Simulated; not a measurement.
All-electron atom: Hs2+ in [Rn] 5f14 6d5 7s1.

Method: Dirac Kohn-Sham, LDA (Slater exchange, Perdew-Wang correlation), spin-unpolarised, spherical densities, point nucleus; open shells are shared between the two j in proportion to 2j + 1; computed with a radial shooting solver on a logarithmic mesh with Libxc functionals.

Energy parts (Ry):
total: -85885.5122
kinetic: 119898.3342
electron-nucleus: -235350.1018
Hartree: 30831.9618
exchange-correlation: -1265.7064

Orbitals (lengths in bohr, moments of r in powers of bohr; r(max) is where P^2 peaks):
orbital  occ.  eigenvalue (Ry)      <r>    r(max)       <r^4>
1s1/2       2        -12817.37  0.01045  0.005749   7.732e-08
2s1/2       2        -2559.745  0.04299   0.03697   9.540e-06
2p1/2       2        -2477.541  0.03383   0.02478   5.145e-06
2p3/2       4        -1826.537  0.04656   0.03613  0.00001387
3s1/2       2        -678.9145   0.1135    0.1060   0.0003429
3p1/2       2        -642.2684   0.1056   0.09705   0.0002821
3p3/2       4        -486.1108   0.1283    0.1192   0.0005768
3d3/2       4        -433.2740   0.1095   0.09031   0.0003498
3d5/2       6        -405.4916   0.1158   0.09581   0.0004212
4s1/2       2        -190.3578   0.2440    0.2349    0.006517
4p1/2       2        -173.2709   0.2404    0.2298    0.006391
4p3/2       4        -129.4294   0.2825    0.2708     0.01189
4d3/2       4        -104.0512   0.2743    0.2568     0.01143
4d5/2       6        -96.73741   0.2857    0.2675     0.01333
4f5/2       6        -63.32230   0.2656    0.2198     0.01130
4f7/2       8        -61.20423   0.2709    0.2243     0.01214
5s1/2       2        -48.29724   0.4865    0.4705     0.09773
5p1/2       2        -40.95251   0.4974    0.4772      0.1094
5p3/2       4        -28.73280   0.5825    0.5558      0.2054
5d3/2       4        -18.39610   0.6225    0.5785      0.2857
5d5/2       6        -16.64328   0.6493    0.6015      0.3384
5f5/2       6         -4.72382   0.7932    0.6649      0.9652
5f7/2       8         -4.39293   0.8139    0.6787       1.081
6s1/2       2         -9.14594    1.024    0.9526       1.933
6p1/2       2         -6.69859    1.109     1.012       2.763
6p3/2       4         -4.42218    1.355     1.215       6.248
6d3/2       2         -1.81531    1.826     1.513       24.00
6d5/2       3         -1.64739    1.943     1.604       30.84
7s1/2       1         -1.78231    2.485     2.228       68.35

The highest occupied level is 6d5/2 at -22.414 eV. The density falls to 0.001 e/bohr^3 at r = 3.99 bohr. Summed over all electrons, <r^2> = 61.79 bohr^2, which gives a Langevin (diamagnetic) susceptibility term of -48.9 x 10^-6 cm^3/mol. For comparison, the ionisation energy in NIST's Atomic Spectra Database is 29.3 eV (semi-empirical). In exact Kohn-Sham theory the highest level is minus the ionisation energy, but local and semilocal functionals leave it too shallow, through self-interaction and a potential that decays too fast; potentials with the right tail come closer.

Beside tabulated values, note that spin-unpolarised runs miss the spin-polarisation part of the exchange energy of open shells.

Time and hardware: the calculation behind this took 0.17 s on one thread (processor not recorded).
